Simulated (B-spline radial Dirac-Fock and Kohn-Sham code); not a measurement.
## Core and valence levels of At³⁸⁺

System: astatine as At³⁸⁺, configuration 1s2 2s2 2p6 3s2 3p6 3d10 4s2 4p6 4d10 4f1; nuclear rms radius 5.5391 fm (A = 210).

Model: ΔSCF Dirac-Fock with Breit, self-energy and vacuum polarisation, finite nucleus, configuration average. Program: a radial atomic solver. No correlation. Energies are counted from the vacuum level.

All terms are in eV, carry their sign (relaxation lowers the binding energy) and add up to the binding energy; ⟨r⟩ is the mean radius of the orbital in the initial state.

| subshell | −ε (Koopmans) | relaxation | Breit | self-energy | vacuum polarisation | binding energy | ⟨r⟩ (bohr) |
| --- | --- | --- | --- | --- | --- | --- | --- |
| K | 97944.9 | -71.97 | -365.97 | -249.55 | 55.88 | 97313.3 | 0.015 |
| L1 | 19194.7 | -33.04 | -44.39 | -38.73 | 8.25 | 19086.8 | 0.064 |
| L2 | 18487.0 | -38.25 | -72.91 | -2.03 | 0.70 | 18374.5 | 0.052 |
| L3 | 15884.9 | -33.60 | -41.66 | -3.36 | -0.26 | 15806.0 | 0.061 |
| M1 | 5927.9 | -10.81 | -9.02 | -9.17 | 1.92 | 5900.8 | 0.164 |
| M2 | 5611.5 | -11.90 | -14.88 | -0.70 | 0.18 | 5584.2 | 0.155 |
| M3 | 5010.1 | -10.20 | -8.12 | -0.89 | -0.08 | 4990.8 | 0.171 |
| M4 | 4504.5 | -12.68 | -6.67 | 0.61 | -0.09 | 4485.6 | 0.148 |
| M5 | 4379.3 | -12.03 | -4.50 | 0.28 | -0.08 | 4363.0 | 0.153 |
| N1 | 2473.2 | -1.96 | -2.59 | -2.72 | 0.57 | 2466.5 | 0.343 |
| N2 | 2331.2 | -2.08 | -4.19 | -0.20 | 0.05 | 2324.8 | 0.340 |
| N3 | 2153.4 | -1.72 | -2.21 | -0.26 | -0.02 | 2149.2 | 0.366 |
| N4 | 1923.3 | -1.91 | -1.70 | 0.17 | -0.02 | 1919.8 | 0.358 |
| N5 | 1887.5 | -1.77 | -1.07 | 0.08 | -0.02 | 1884.7 | 0.365 |
| N6,7 | 1625.1 | -2.12 | -0.14 | 0.13 | -0.02 | 1622.9 | 0.341 |

For the deepest level, K (1s), the Breit terms make up -0.376 % of the binding energy, QED -0.199 % and orbital relaxation -0.074 %.

Spin-orbit splittings: 2p 2568.5 eV, 3p 593.3 eV, 3d 122.6 eV, 4p 175.6 eV, 4d 35.13 eV.

Going to the tabulated ground configuration of the next ion removes an electron from N6,7 (4f), computed at 1622.9 eV. NIST lists 1650 ± 90 eV as the ionisation energy of this species (theoretical), +27.08 eV from the computed value, within the stated uncertainty.
